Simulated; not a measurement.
All-electron atom: neutral berkelium in [Rn] 5f(up 5, down 4) 7s2 (spins set by hand, not the high-spin state). All-electron calculation, non-relativistic Kohn-Sham, r2SCAN, spin-polarised, spherical densities, point nucleus; meta-GGA in the generalised Kohn-Sham scheme; relativity is left out, which matters for an element this heavy. Program: a radial shooting solver on a logarithmic mesh with Libxc functionals.

Normalised radial functions P(r) = r R(r), r in bohr:

```
   r/bohr * 6p down, o 5f down (the largest magnitude, 1.02, reaches the edge; | marks zero, & curves that meet)
0.0007172                             &
0.0008416                             &
0.0009955                             &
 0.001168                             &
 0.001382                             &
 0.001622                             &
 0.001918                             &
 0.002251                             &
 0.002663                             &
 0.003125                             &
 0.003697                             &
 0.004339                             &
 0.005091                             &
 0.006023                             o*
 0.007068                             o*
 0.008361                             o*
 0.009811                             o*
  0.01161                             o *
  0.01362                             o *
  0.01611                             o  *
  0.01891                             o  *
  0.02237                             o   *
  0.02625                             o   *
  0.03105                             o   *
  0.03644                             o   *
  0.04276                             |o *
  0.05058                             |o*
  0.05936                             |*o
  0.07021                           * |  o
   0.0824                         *   |   o
  0.09747                        *    |     o
   0.1144                       *     |       o
   0.1353                         *   |         o
   0.1588                           * |           o
   0.1878                             |  *          o
   0.2204                             |     *       o
   0.2587                             |       *    o
    0.306                             |      * o
   0.3591                             | *o
   0.4248                        o*   |
   0.4985                 o *         |
   0.5897         o       *           |
    0.692    o               *        |
   0.8186  o                        * |
   0.9606   o                         |      *
    1.136     o                       |               *
    1.333         o                   |                    *
    1.577             o               |                      *
    1.851                 o           |                     *
    2.172                     o       |                 *
     2.57                        o    |            *
    3.016                          o  |       *
    3.567                           o |   *
    4.186                            o| *
    4.952                             o*
    5.811                             &
    6.874                             &
    8.067                             &
    9.543                             &
     11.2                             &
    13.25                             &
    15.55                             &
```

6p down: eigenvalue -22.794 eV, 4 radial nodes at r = 0.0620, 0.170, 0.383, 0.853 bohr, <r> = 1.80 bohr, 90 % of the charge inside 2.60 bohr. 5f down: eigenvalue -11.004 eV, 1 radial node at r = 0.385 bohr, <r> = 1.12 bohr, 90 % of the charge inside 1.79 bohr.

Time and hardware: the calculation behind this took 0.22 s of wall time on one thread (processor not recorded).
